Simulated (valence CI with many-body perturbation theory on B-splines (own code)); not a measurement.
# E1 line list for Ds28+

Method: configuration interaction combined with many-body perturbation theory (CI+MBPT): four valence electrons over a frozen Dirac-Fock core [Xe] 4f14 5d10, a basis of 7 s, 7 p, 7 d, 7 f, 4 g, 2 h functions for each j, with the one-electron correlation potential Σ1, the two-electron term Σ2, the three-electron term Σ3, Breit, model QED; selected CI, second order for the rest, scaled by the run's own slope (own B-spline code, finite nucleus).

No measured spectrum was set against this ion. As an estimate, large intervals hold to a few tenths of a per cent, small ones and those within an open d or f shell to about a per cent. The start configuration was taken from a lighter ion of the sequence.

Lines 201 to 250 of 563 in falling wavelength, among levels below 289730 cm⁻¹, chosen from the strongest by gf and those to the six lowest levels. Wavelengths and rates use the calculated energies. Electric multipoles are in the length gauge, E1 and E2 with the static RPA response of the core. Weak lines are less certain than strong ones. Lines between different terms over intervals too small for the method are left out, as are lines whose strength nearly cancels. Where a level lies close to another of its J and parity, the split of strength between their lines is uncertain. The highest levels of a list are the least certain.

Levels are named by their leading jj configuration (3d3/2^4 stands for four electrons in 3d with j = 3/2), which in mixed levels can hold well under half, so a name can repeat and another be missing. Letters in brackets count levels of one name in rising energy.

```tsv
λ vac (nm)	Upper	Lower	A (s⁻¹)	S (a.u.)
148.0	(5f5/2 5f7/2^2 6s) J=5 [e]	(5f5/2^2 5f7/2^2) J=4 [b]	1.40e+04	2.46e-04
148.0	(5f5/2 5f7/2^2 6s) J=2 [d]	(5f5/2^2 5f7/2^2) J=3 [a]	1.56e+04	1.25e-04
147.7	(5f5/2^2 5f7/2 6s) J=3 [e]	(5f5/2^3 5f7/2) J=4 [c]	1.36e+04	1.51e-04
147.6	(5f5/2^2 5f7/2^2) J=6 [f]	(5f5/2 5f7/2^2 6s) J=6 [b]	1.74e+04	3.60e-04
147.6	(5f5/2^2 5f7/2 6s) J=1 [c]	(5f5/2^4) J=0	2.74e+04	1.30e-04
145.3	(5f7/2^3 6s) J=6	(5f5/2^2 5f7/2^2) J=5 [d]	9.29e+03	1.83e-04
145.0	(5f5/2^2 5f7/2^2) J=4 [h]	(5f5/2 5f7/2^2 6s) J=4 [b]	1.14e+04	1.54e-04
145.0	(5f7/2^3 6s) J=4 [b]	(5f5/2 5f7/2^3) J=4 [c]	1.17e+04	1.59e-04
144.8	(5f7/2^3 6s) J=5 [a]	(5f5/2^2 5f7/2^2) J=4 [d]	1.57e+04	2.59e-04
144.1	(5f5/2^3 5f7/2) J=2 [c]	(5f5/2^3 6s) J=2 [a]	1.58e+04	1.17e-04
144.1	(5f5/2 5f7/2^2 6s) J=3 [e]	(5f5/2 5f7/2 6s^2) J=3	1.42e+04	1.47e-04
144.0	(5f5/2^3 5f7/2) J=5 [b]	(5f5/2^3 6s) J=4	2.82e+03	4.58e-05
143.3	(5f5/2 5f7/2^2 6s) J=4 [f]	(5f5/2 5f7/2 6s^2) J=5	1.35e+04	1.76e-04
143.2	(5f5/2^2 5f7/2^2) J=7 [c]	(5f5/2^2 5f7/2 6s) J=6 [b]	1.56e+04	3.39e-04
142.6	(5f5/2 5f7/2^2 6s) J=5 [d]	(5f5/2^3 5f7/2) J=6 [b]	8.81e+03	1.39e-04
142.0	(5f5/2 5f7/2^2 6s) J=3 [d]	(5f5/2^2 5f7/2^2) J=4 [b]	5.89e+04	5.83e-04
141.8	(5f5/2 5f7/2 6s^2) J=6	(5f5/2^2 5f7/2 6s) J=7 [a]	6.70e+03	1.23e-04
140.6	(5f7/2^4) J=5	(5f5/2 5f7/2^2 6s) J=6 [d]	2.27e+04	3.41e-04
140.5	(5f5/2 5f7/2 6s^2) J=1	(5f5/2^2 5f7/2 6s) J=2 [b]	4.93e+04	2.02e-04
140.5	(5f5/2^2 5f7/2 6s) J=3 [a]	(5f5/2^4) J=2	1.29e+03	1.24e-05
140.2	(5f5/2 5f7/2^3) J=6 [b]	(5f5/2 5f7/2^2 6s) J=7 [a]	3.62e+04	6.40e-04
139.1	(5f5/2 5f7/2^3) J=5 [a]	(5f5/2^2 5f7/2 6s) J=6 [c]	1.14e+04	1.67e-04
138.7	(5f5/2 5f7/2^3) J=2 [c]	(5f5/2 5f7/2^2 6s) J=3 [b]	1.59e+04	1.05e-04
138.1	(5f5/2 5f7/2^2 6s) J=4 [g]	(5f5/2^2 5f7/2^2) J=3 [b]	1.32e+04	1.54e-04
137.8	(5f5/2 5f7/2^3) J=7 [c]	(5f5/2 5f7/2^2 6s) J=6 [b]	7.64e+03	1.48e-04
137.6	(5f5/2^2 5f7/2^2) J=2 [c]	(5f5/2^3 6s) J=3	2.38e+04	1.53e-04
136.7	(5f5/2 5f7/2 6s^2) J=1	(5f5/2^2 5f7/2 6s) J=1 [a]	4.21e+04	1.59e-04
136.4	(5f5/2^2 5f7/2 6s) J=6 [c]	(5f5/2^3 5f7/2) J=5 [a]	5.91e+03	9.62e-05
136.3	(5f7/2^4) J=5	(5f5/2 5f7/2^2 6s) J=5 [d]	8.22e+03	1.13e-04
135.8	(5f5/2^2 5f7/2 6s) J=5 [c]	(5f5/2^3 5f7/2) J=5 [a]	2.56e+03	3.49e-05
135.3	(5f5/2 5f7/2^2 6s) J=4 [f]	(5f5/2^2 5f7/2^2) J=4 [b]	4.02e+04	4.42e-04
135.2	(5f7/2^3 6s) J=8	(5f5/2^2 5f7/2^2) J=8 [b]	7.20e+03	1.49e-04
135.1	(5f7/2^2 6s^2) J=6	(5f5/2^2 5f7/2 6s) J=5 [d]	2.85e+04	4.51e-04
134.2	(5f5/2 5f7/2 6s^2) J=4	(5f5/2^2 5f7/2 6s) J=5 [a]	1.29e+04	1.39e-04
134.0	(5f5/2 5f7/2^2 6s) J=3 [b]	(5f5/2^3 5f7/2) J=4 [b]	1.35e+04	1.12e-04
133.6	(5f7/2^3 6s) J=5 [b]	(5f5/2 5f7/2 6s^2) J=6	4.81e+04	6.23e-04
133.5	(5f5/2 5f7/2^3) J=2 [d]	(5f5/2^2 5f7/2 6s) J=3 [e]	2.24e+04	1.31e-04
132.9	(5f5/2^2 5f7/2 6s) J=5 [a]	(5f5/2^4) J=4	7.63e+02	9.74e-06
132.9	(5f5/2 5f7/2^3) J=2 [c]	(5f5/2 5f7/2^2 6s) J=1 [a]	5.45e+04	3.16e-04
132.7	(5f5/2 5f7/2^2 6s) J=5 [c]	(5f5/2^3 5f7/2) J=4 [b]	2.81e+04	3.57e-04
132.3	(5f5/2 5f7/2^2 6s) J=3 [e]	(5f5/2^2 5f7/2^2) J=4 [c]	3.11e+04	2.49e-04
131.9	(5f7/2^3 6s) J=3 [c]	(5f5/2 5f7/2^3) J=3 [b]	1.63e+04	1.29e-04
131.6	(5f5/2 5f7/2^2 6s) J=4 [e]	(5f5/2^2 5f7/2^2) J=4 [a]	1.05e+04	1.07e-04
131.1	(5f5/2 5f7/2^2 6s) J=6 [a]	(5f5/2^3 5f7/2) J=7	8.80e+03	1.27e-04
130.3	(5f5/2^2 5f7/2^2) J=7 [c]	(5f5/2^2 5f7/2 6s) J=7 [a]	8.42e+03	1.38e-04
128.8	(5f5/2 5f7/2^3) J=3 [e]	(5f5/2 5f7/2^2 6s) J=2 [d]	2.27e+04	1.67e-04
128.3	(5f5/2 5f7/2 6s^2) J=2	(5f5/2^2 5f7/2 6s) J=2 [a]	4.70e+04	2.45e-04
128.2	(5f5/2 5f7/2^3) J=4 [b]	(5f5/2^2 5f7/2 6s) J=5 [d]	1.06e+04	9.92e-05
126.9	(5f5/2 5f7/2^2 6s) J=4 [e]	(5f5/2^3 5f7/2) J=3 [c]	2.11e+04	1.91e-04
126.5	(5f5/2^2 5f7/2^2) J=6 [d]	(5f5/2^2 5f7/2 6s) J=5 [a]	2.99e+04	3.88e-04
```

Run time: the run behind this needed 3 min on one thread of Intel Xeon at 2.3 GHz. The host was shared with other jobs.
